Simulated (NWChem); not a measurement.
# C4H12Al2Cl2; SMILES of its parts [CH3][Al]([Cl])[CH3].[Al]([CH3])([Cl])[CH3]

```xyz
20

Al     0.0000     1.6552     0.0000
Al     0.0000    -1.6552     0.0000
Cl     0.0000     0.0000     1.6639
C      1.7619     2.5035     0.0000
H      1.8956     3.1494    -0.8937
H      2.5818     1.7565     0.0000
H      1.8956     3.1494     0.8937
C     -1.7619     2.5035     0.0000
H     -1.8956     3.1494    -0.8937
H     -1.8956     3.1494     0.8937
H     -2.5818     1.7565     0.0000
Cl     0.0000     0.0000    -1.6639
C      1.7619    -2.5035     0.0000
H      1.8956    -3.1494    -0.8937
H      1.8956    -3.1494     0.8937
H      2.5818    -1.7565     0.0000
C     -1.7619    -2.5035     0.0000
H     -1.8956    -3.1494    -0.8937
H     -2.5818    -1.7565     0.0000
H     -1.8956    -3.1494     0.8937
```
Atoms are numbered in this order, from 1.

Program: NWChem. Pople sets run with spherical d functions. Coordinates come from a PBE-D3(BJ)/def2-SVP optimisation. No frequency run checked for a minimum. B3LYP is NWChem's, with the RPA form of VWN correlation. Ions are spin-unrestricted doublets at the neutral geometry; other ion states weren't tried.

```json
[
 {"level": "B3LYP/6-31+G*", "vertical ionisation energy, ΔSCF (eV)": "9.14", "−ε(HOMO) (eV)": "7.49", "ΔSCF minus −ε(HOMO) (eV)": "1.65"},
 {"level": "PBE/6-31+G*", "vertical ionisation energy, ΔSCF (eV)": "(withheld)", "−ε(HOMO) (eV)": "(withheld)", "ΔSCF minus −ε(HOMO) (eV)": "(withheld)"},
 {"level": "BHandHLYP/6-31+G*", "vertical ionisation energy, ΔSCF (eV)": "9.71", "−ε(HOMO) (eV)": "8.91", "ΔSCF minus −ε(HOMO) (eV)": "0.80"}
]
```

Problem. Fill in the missing entries.

Solution. 
- PBE/6-31+G*, vertical ionisation energy, ΔSCF (eV): 8.63
- PBE/6-31+G*, −ε(HOMO) (eV): 6.44
- PBE/6-31+G*, ΔSCF minus −ε(HOMO) (eV): 2.19
